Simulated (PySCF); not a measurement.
Compound: Cu(hfac)(CNtBu), C10H10CuF6NO2 (singlet state).
Bonds: Cu1–O2, Cu1–O14, Cu1–C16, O2–C3, C3–C4, C3–C8, C4–F5, C4–F6, C4–F7, C8–C9, C9–C10, C9–O14, C10–F11, C10–F12, C10–F13, C16–N17, N17–C18, C18–C19, C18–C20, C18–C21. Hydrogens: H15 on C8; H22, H23, H24 on C19; H25, H26, H27 on C20; H28, H29, H30 on C21.

Method: PBE0-D3(BJ)/def2-SVP geometry optimisation, gas phase in PySCF; density fitting, grid level 1; the optimiser is geomeTRIC in internal coordinates, started from a GFN2-xTB structure with every atom displaced at random (about 0.03 Å).

Step 1: E = -76990.3957 eV
```
atom  x, y, z in Å  |  force x, y, z in eV/Å
Cu1     0.5208    0.6036   -0.0346   -0.304   0.438   0.035
O2      2.3839    1.0547   -0.2705    0.446  -0.376  -0.033
C3      2.7989    2.2261   -0.3190    0.522   0.660  -0.233
C4      4.3413    2.4534   -0.5253   -0.560  -0.553   0.019
F5      4.9762    1.3094   -0.6912    0.006  -0.448  -0.130
F6      4.8821    3.0536    0.5211    0.027   0.368   0.587
F7      4.5921    3.2152   -1.5837   -0.201   0.185  -0.323
C8      2.0609    3.4013   -0.2220   -0.099   1.111   0.063
C9      0.6696    3.5011   -0.0455    0.011  -1.005   0.258
C10     0.0420    4.8918    0.0836   -0.367  -0.376  -1.097
F11    -1.2849    4.7922    0.2002    0.639   0.305   0.309
F12     0.2876    5.5685   -1.0576    0.012   0.192   0.585
F13     0.5505    5.5540    1.1112   -0.179   0.266  -0.008
O14    -0.1352    2.5531    0.0316    0.042  -0.328  -0.014
H15     2.5893    4.3521   -0.2770    0.206  -0.002  -0.040
C16    -0.4991   -0.8751    0.0861   -0.182  -0.622  -0.039
N17    -1.1055   -1.8741    0.1231    0.042   0.324   0.176
C18    -1.8676   -3.0770    0.2041   -0.325  -0.149  -0.199
C19    -1.0133   -4.1454    0.8827    0.131   0.193  -0.131
C20    -3.1514   -2.7966    1.0016    0.571  -0.258   0.105
C21    -2.2034   -3.5018   -1.2331    0.148   0.171   0.228
H22    -0.7502   -3.8334    1.9031   -0.027  -0.126   0.052
H23    -1.5651   -5.0948    0.8970    0.022  -0.023   0.124
H24    -0.0840   -4.2842    0.3103    0.007  -0.084   0.067
H25    -3.7242   -3.7323    1.0696   -0.185   0.105  -0.136
H26    -3.7284   -1.9979    0.5235   -0.196  -0.008   0.020
H27    -2.8922   -2.5092    2.0306   -0.048   0.162  -0.008
H28    -1.2719   -3.6671   -1.7923   -0.044  -0.058  -0.085
H29    -2.7775   -2.7090   -1.7323   -0.073  -0.082  -0.070
H30    -2.7847   -4.4334   -1.2083   -0.040   0.017  -0.081
```

Step 2: E = -76990.4135 eV
```
atom  x, y, z in Å  |  force x, y, z in eV/Å
Cu1     0.5182    0.6100   -0.0349   -0.232   0.117   0.041
O2      2.3829    1.1488   -0.2705   -0.903   0.002   0.134
C3      2.7626    2.3380   -0.3230    0.252  -0.203  -0.094
C4      4.2554    2.4122   -0.5289    0.767   0.166  -0.116
F5      4.7765    1.2022   -0.6795    0.148   0.224  -0.043
F6      4.8468    2.9910    0.5176    0.139   0.098   0.066
F7      4.5463    3.1347   -1.6136    0.127   0.044  -0.069
C8      2.0496    3.5389   -0.2259    0.329  -0.668  -0.067
C9      0.6632    3.5024   -0.0448    0.102   0.935   0.099
C10     0.1012    4.9333    0.0822   -0.626  -0.151  -0.246
F11    -1.2091    4.9303    0.2591   -0.191  -0.009   0.032
F12     0.3641    5.6409   -1.0248    0.027  -0.047   0.095
F13     0.6553    5.5729    1.1079    0.126   0.078   0.139
O14    -0.1239    2.5433    0.0356    0.118   0.023  -0.004
H15     2.5760    4.5072   -0.2913   -0.223  -0.527   0.030
C16    -0.4824   -0.9096    0.0840   -0.018  -0.330  -0.050
N17    -1.0893   -1.9081    0.1226    0.138   0.355   0.079
C18    -1.8534   -3.1123    0.1936   -0.084  -0.092  -0.062
C19    -1.0110   -4.1719    0.8999    0.024  -0.245   0.201
C20    -3.1314   -2.8180    0.9764   -0.133  -0.112   0.065
C21    -2.1775   -3.5430   -1.2367   -0.352   0.012  -0.136
H22    -0.7685   -3.8545    1.9314   -0.053  -0.101  -0.196
H23    -1.5724   -5.1289    0.9390    0.181   0.319   0.020
H24    -0.0682   -4.3411    0.3566   -0.048  -0.013   0.040
H25    -3.7446   -3.7321    1.0421    0.044   0.095  -0.063
H26    -3.7193   -2.0268    0.4900   -0.012  -0.019  -0.015
H27    -2.8979   -2.4994    2.0001    0.042   0.064   0.063
H28    -1.2605   -3.7284   -1.8098    0.076  -0.020  -0.025
H29    -2.7598   -2.7562   -1.7562    0.116  -0.243   0.122
H30    -2.7723   -4.4767   -1.2114    0.120   0.248  -0.038
```

Question: Estimate the geometry and energy of step 3. (The exact step hangs on the optimiser's Hessian estimate; all steps are aligned on step 2, rigid shifts and turns removed.)

Answer: E = -76990.5243 eV, largest force 0.503 eV/Å
```
atom  x, y, z in Å  |  force x, y, z in eV/Å
Cu1     0.5307    0.6000   -0.0358   -0.223   0.134   0.039
O2      2.4017    1.1228   -0.2727   -0.147   0.147   0.023
C3      2.8020    2.3078   -0.3285   -0.180  -0.118  -0.032
C4      4.3025    2.4516   -0.5353    0.461  -0.043  -0.062
F5      4.8842    1.2712   -0.6949    0.024   0.125  -0.019
F6      4.8670    3.0528    0.5153    0.047   0.050  -0.014
F7      4.5601    3.1942   -1.6159    0.056   0.007   0.015
C8      2.0714    3.4978   -0.2290    0.132  -0.151  -0.027
C9      0.6799    3.4938   -0.0463    0.082   0.489   0.080
C10     0.0691    4.9057    0.0849   -0.293  -0.031  -0.224
F11    -1.2414    4.8604    0.2612   -0.067  -0.087   0.000
F12     0.3104    5.6284   -1.0161    0.031  -0.065   0.038
F13     0.6001    5.5604    1.1143    0.138   0.049   0.157
O14    -0.1054    2.5332    0.0339    0.062  -0.127   0.001
H15     2.6007    4.4584   -0.2951   -0.155  -0.300   0.022
C16    -0.4769   -0.9157    0.0843    0.056  -0.206  -0.054
N17    -1.0908   -1.9084    0.1244    0.036   0.188   0.079
C18    -1.8642   -3.1085    0.1954   -0.061  -0.086  -0.061
C19    -1.0279   -4.1743    0.9033    0.020  -0.143   0.120
C20    -3.1410   -2.8047    0.9781   -0.083  -0.075   0.076
C21    -2.1914   -3.5377   -1.2360   -0.215   0.024  -0.084
H22    -0.7837   -3.8598    1.9328   -0.041  -0.066  -0.125
H23    -1.5936   -5.1242    0.9432    0.115   0.212   0.019
H24    -0.0864   -4.3510    0.3614   -0.033  -0.009   0.021
H25    -3.7599   -3.7136    1.0431    0.024   0.062  -0.054
H26    -3.7235   -2.0100    0.4909   -0.009  -0.017  -0.015
H27    -2.9049   -2.4866    2.0024    0.031   0.051   0.032
H28    -1.2744   -3.7298   -1.8088    0.050  -0.014  -0.008
H29    -2.7669   -2.7504   -1.7557    0.067  -0.163   0.083
H30    -2.7912   -4.4647   -1.2119    0.074   0.162  -0.025
```

The energy changes by -0.1107 eV. The first-order estimate −F·Δx gives -0.1644 eV and the mean of the old and new forces, exact on a quadratic surface, -0.1109 eV. The step makes an angle of 72° with the force vector and moves no atom by more than 0.129 Å.

The cost below is that of the whole optimisation. Time: 11 min wall, 24 min CPU; peak memory 4.0 GiB. Hardware: an Intel Xeon 6975P-C with 2 threads, shared host with 192 logical CPUs at a one-minute load of 66.
